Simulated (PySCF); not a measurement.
## Cf⁷⁰⁺: ionisation energy

Cf⁷⁰⁺ [Ar] 3d10 (1S) → Cf⁷¹⁺ [Ar] 3d9 (2D), as a difference of total energies. All numbers are calculated (PySCF 2.14, the spin-free X2C one-electron Hamiltonian (Gaussian nucleus), in an even-tempered Gaussian basis (17 s from 23 bohr⁻², ratio 2.5; 13 p from 30 bohr⁻², ratio 2.5; 7 d from 30 bohr⁻², ratio 2.5; 4 f from 120 bohr⁻², ratio 2.7; 3 g from 180 bohr⁻², ratio 2.7)). Correlated levels: outer shells: [Ne] frozen; virtual orbitals above 40 to 60 times the deepest correlated orbital energy dropped. The calculations carry no spin-orbit coupling.

```tsv
method	ionisation energy (eV)
UHF	8835.9
LDA	8830.1
PBE	8829.5
PBE0	8831.7
r2SCAN	8832.7
M06	8834.4
B2PLYP	8833.7
MP2 (outer shells)	8837.6
SCS-MP2 (outer shells)	8837.3
```

A first-order spin-orbit estimate (lowest level to lowest level, LS coupling) adds -101.3 eV.

Breit and QED terms and the two-electron picture change are absent.

For comparison: 8730 ± 60 eV (theoretical estimate listed by NIST; NIST Atomic Spectra Database, ionization energies).
